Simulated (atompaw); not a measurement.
**PBE PAW (atompaw) dataset for germanium, scalar-relativistic all-electron reference.**

Input for atompaw 4.2.0.5:

```
Ge 32
GGA-PBE scalarrelativistic loggrid 1500 logderivrange -4 5 226
4 4 3 0 0 0
4 1 2
0 0 0
c
c
c
v
c
c
v
v
2
1.75 1.70 1.75 1.35
y
-0.35
n
y
1.1
n
y
-1.4
n
custom rrkj vanderbiltortho sinc
3 -0.5 troulliermartins
1.75
1.75
1.75
1.75
1.30
1.30
PWSCFOUT
UPFDX 0.0125d0 UPFXMIN -7.d0 UPFZMESH 32.d0
END
```

Command:

```bash
atompaw < Ge.input > Ge.log
```

The program printed (summary file):

```
Completed calculations for Ge (AE)

 Exchange-correlation type: GGA, Perdew-Burke-Ernzerhof

 Radial integration grid is logarithmic
 r0 =   2.6318935E-04 h =   8.4220592E-03   n =      1500 rmax =   8.0000000E+01

 Scalar relativistic calculation

 AEatom converged in  45 iterations
   nz     =  32.00
   delta  =       7.277161773879E-17

 All Electron Orbital energies:
  n  l      occupancy      energy
  1  0      2.0000000E+00 -8.0563144E+02
  2  0      2.0000000E+00 -1.0082498E+02
  3  0      2.0000000E+00 -1.2383854E+01
  4  0      2.0000000E+00 -8.6224754E-01
  2  1      6.0000000E+00 -8.8103621E+01
  3  1      6.0000000E+00 -8.4979466E+00
  4  1      2.0000000E+00 -2.8630833E-01
  3  2      1.0000000E+01 -2.1543072E+00

 Total energy
   Total                    :    -4197.66637632372294

 ---
 Completed calculations for Ge (SC)

 Exchange-correlation type: GGA, Perdew-Burke-Ernzerhof

 Radial integration grid is logarithmic
 r0 =   2.6318935E-04 h =   8.4220592E-03   n =      1500 rmax =   8.0000000E+01

 Scalar relativistic calculation

 SCatom converged in   3 iterations
   nz     =  32.00
   delta  =       1.432108483778E-17

 Valence Electron Orbital energies:
  n  l      occupancy      energy
   4  0      2.0000000E+00 -8.6224754E-01
   4  1      2.0000000E+00 -2.8630833E-01
   3  2      1.0000000E+01 -2.1543072E+00

 Total energy
   Total                    :    -4197.66637632101083
   Valence                  :     -315.20932603732518

 PAW parameters:
       lmax =            2
         rc =    1.7624198546950836
        irc =         1047
   rc_shape =    1.7040272649329051
    rc_vloc =    1.7624198546950836
    rc_core =    1.3573841032319487
   Vloc: Norm-conserving Troullier-Martins with l= 3;e=  -5.0000E-01
   Projector type: RRKJ pseudization + Vanderbilt ortho.
   Sinc^2 compensation charge shape zeroed at   1.7040E+00

 Number of basis functions     6
 No.   n  nodes  l      Energy         Cp coeff         Occ
  1    4    3    0   -0.8622475E+00  0.9443002E+03  0.2000000E+01
  2  999    4    0   -0.3500000E+00  0.3972878E+03  0.0000000E+00
  3    4    2    1   -0.2863083E+00  0.4219939E+03  0.2000000E+01
  4  999    3    1    0.1100000E+01  0.6877708E+02  0.0000000E+00
  5    3    0    2   -0.2154307E+01 -0.2640546E+02  0.1000000E+02
  6  999    1    2   -0.1400000E+01 -0.8613532E+01  0.0000000E+00

 Eigenvalues of overlap operator (in the basis of projectors):
    1        5.03222800E-01
    2        1.02195416E+00
    3        2.31514894E+00
    4        7.35022766E+02
    5        1.65194502E+03
    6        3.71070505E+03

 Orbital leakage outside PAW augmentation regions
   orb  is_core?  %out_of_sphere
   1 0    T           0.00
   2 0    T           0.00
   3 0    T           0.06
   4 0    F          63.25
   2 1    T           0.00
   3 1    T           0.18
   4 1    F          83.53
   3 2    F           2.27

 Summary of PAW energies
   Total valence energy     :   -315.20934004670858
   Smooth energy            :     42.55174362173074
   One center               :   -357.76108366843931
   Smooth kinetic           :     49.66326067456539
   Vloc energy              :     -8.17612440704935
   Smooth exch-corr         :    -10.67620969033027
   One-center xc            :   -148.31751225170399
```

The run took about 5.7 s on one core of a shared server CPU.
